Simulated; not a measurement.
Question: Ra76+, configuration [Ne] 3s2 (the NIST ground configuration). All-electron calculation, Dirac Kohn-Sham, exchange-only LDA, spin-unpolarised, spherical densities, finite nucleus; Fermi nuclear charge, rms radius 5.7211 fm. Program: a radial shooting solver on a logarithmic mesh with Libxc functionals. Some entries of the table are withheld. Estimate them.

orbital,occ.,eigenvalue (eV),<1/r> (bohr^-1)
1s1/2,2,-111216.6,(1)
2s1/2,2,(2),(3)
2p1/2,2,-25476.08,(4)
2p3/2,4,-22311.81,(5)
3s1/2,2,(6),11.50

Answer: 
(1) 1s1/2 <1/r> (bohr^-1): 113.4
(2) 2s1/2 eigenvalue (eV): -26054.78
(3) 2s1/2 <1/r> (bohr^-1): 28.80
(4) 2p1/2 <1/r> (bohr^-1): 28.72
(5) 2p3/2 <1/r> (bohr^-1): 21.96
(6) 3s1/2 eigenvalue (eV): -10677.85

Cost: the run behind this took 0.04 s (wall time) on one thread (processor not recorded).
